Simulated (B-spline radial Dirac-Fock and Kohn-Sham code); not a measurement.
# Relativistic shifts of the levels of Sg⁷³⁺

System: Sg⁷³⁺ in the configuration 1s2 2s2 2p6 3s2 3p6 3d10 4s2 4p3 (predicted ground configuration).

Both columns are ΔSCF binding energies of the configuration average from a radial atomic solver: non-relativistic Hartree-Fock with a point nucleus, and Dirac-Fock with a finite nucleus and the Coulomb interaction alone, averaged over the two j levels with weights 2j+1.

| shell | Hartree-Fock (eV) | Dirac-Fock (eV) | shift (eV) | shift (%) |
| --- | --- | --- | --- | --- |
| 1s | 140468.1 | 171076.3 | +30608.21 | +21.79 |
| 2s | 29219.8 | 38036.8 | +8816.91 | +30.17 |
| 3s | 11063.7 | 13546.2 | +2482.52 | +22.44 |
| 3d | 10143.7 | 10214.0 | +70.27 | +0.69 |
| 4s | 5660.0 | 6586.5 | +926.47 | +16.37 |
| 4p | 5512.3 | 5923.2 | +410.91 | +7.45 |

Relativity binds 1s, 2s, 3s, 3d, 4s, 4p more strongly, among those listed most of all 2s in relative terms.

Values without a named source are computed, but for edge energies of neutral atoms, which are taken from tables.
